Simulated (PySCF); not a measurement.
## Dipole response of Fm(76+) (fermium, charge +76)

[Ar] 3d6, high-spin 5D determinant. All numbers are calculated (PySCF 2.14, scalar relativity by spin-free X2C-1e, in an even-tempered Gaussian basis (16 s from 27 bohr⁻², ratio 2.5; 13 p from 35 bohr⁻², ratio 2.5; 7 d from 35 bohr⁻², ratio 2.5; 4 f from 130 bohr⁻², ratio 2.7; 3 g from 190 bohr⁻², ratio 2.7)). Coupled (time-dependent) response in atomic units; α is the mean over directions.

```tsv
method	mean α (bohr³)	α xx, yy, zz	C₆ (like pair)	S(−4)
UHF	0.0005295	0.0004954, 0.0004954, 0.0005977	1.969e-05	1.856e-07
PBE0	0.0005296	0.0004958, 0.0004958, 0.0005973	1.971e-05	1.860e-07
```

S(−4) is the Cauchy moment in α(ω) = α(0) + S(−4) ω² + …

Spin-orbit coupling is absent.

α(iu) at PBE0:

```json
{"u (hartree)": "0", "α(iu) (bohr³)": "0.0005296"}
{"u (hartree)": "9.00", "α(iu) (bohr³)": "0.0005152"}
{"u (hartree)": "18.0", "α(iu) (bohr³)": "0.0004788"}
{"u (hartree)": "36.0", "α(iu) (bohr³)": "0.0003909"}
{"u (hartree)": "54.0", "α(iu) (bohr³)": "0.0003236"}
{"u (hartree)": "72.0", "α(iu) (bohr³)": "0.0002789"}
{"u (hartree)": "90.0", "α(iu) (bohr³)": "0.0002477"}
{"u (hartree)": "135", "α(iu) (bohr³)": "0.0001967"}
{"u (hartree)": "180", "α(iu) (bohr³)": "0.0001617"}
{"u (hartree)": "270", "α(iu) (bohr³)": "0.0001130"}
{"u (hartree)": "450", "α(iu) (bohr³)": "6.102e-05"}
```

For an ion, C₆ is the dispersion term alone; charge-induced terms of lower order in 1/R come first.

The components differ because the open shell of this determinant is not spherical; for a pure term their mean is the scalar polarisability.

Spin-orbit coupling is strong in this species (close to jj coupling), so the high-spin LS determinant is a model state, not a physical level.
